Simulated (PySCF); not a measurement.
## Assigning NMR signals

Bonds (- single, = double, # triple, : aromatic): C1=C2, C2-C3, C3#N4, C2-C5, C5-C6, C6-C7, C7#N8, C6=C9, C9-C10, C10#N11. C1 carries H12, H13; C5 carries H14, H15; C9 carries H16. Stereochemistry as in C=C(C#N)C/C(C#N)=C\C#N. H12 is cis to C3; H13 is trans to C3.

No solvent, one averaged value for each set of equivalent atoms, non-relativistic, one conformer. Structure optimised with GFN2-xTB; PBE0/pcSseg-1 with gauge-including orbitals; PySCF 2.14.0 with density-fitted response routines.

Chemical shifts δ = σref − σ; ¹³C and ¹H against TMS, all at this level.

Problem. Assign these signals to the numbered atoms. ¹³C{¹H} NMR (computed): δ 145.0 (CH2), 139.4 (C), 124.2 (C), 123.1 (CH), 121.7 (C), 121.5 (C), 119.3 (C), 45.2 (CH2).

Solution. 
145.0 → C1, terminal =CH2 carbon: as expected for a trigonal carbon in a double bond
139.4 → C6, fully substituted alkene carbon: an sp2 carbon of a C=C bond
124.2 → C2, fully substituted alkene carbon
123.1 → C9, alkene CH: as expected for a trigonal carbon in a double bond
121.7 → C7, nitrile carbon: typical of a nitrile
121.5 → C3, nitrile carbon
119.3 → C10, nitrile carbon
45.2 → C5, allylic sp3 CH2: saturated and bonded to C and H only

C2 and C9; C9 and C7; C7 and C3 lie closer than the usual error of such a calculation, so a measured spectrum could show them in the other order.

Problem. Assign these signals to the numbered atoms. ¹H NMR (400 MHz, computed): δ 6.50 (m, 1H), 6.40 (m, 1H), 6.12 (s, 1H), 3.50 (s, 2H).

Solution. 
6.50 → H12, hydrogen on a terminal =CH2 carbon: a vinylic proton, deshielded by the sp2 carbon and the C=C anisotropy
6.40 → H13, hydrogen on a terminal =CH2 carbon
6.12 → H16, hydrogen on an alkene CH: attached to an sp2 carbon and in the plane of the double bond
3.50 → H14/H15, hydrogen on an allylic sp3 CH2

H12 and H13 lie closer than the usual error of such a calculation, so a measured spectrum could show them in the other order.

Shifts are as computed. Against solution values, carbons near 30 ppm lie about +3 ppm off and those near 130 ppm about +5 ppm. Of 1211 compounds with measured shifts, 218 miss one by over three times the rms of a fit or turn the order of signals round; such compounds aren't used in these exercises. No couplings were computed; multiplicities are counted from neighbouring protons, with m where these are inequivalent, close in shift, in a saturated or five-membered ring or joined by F or P, and br s for small geminal =CH2 splittings.

Timing: the PBE0/pcSseg-1 NMR shielding run behind this (16 atoms in its input) took 31 s of wall time on one thread (processor not recorded).
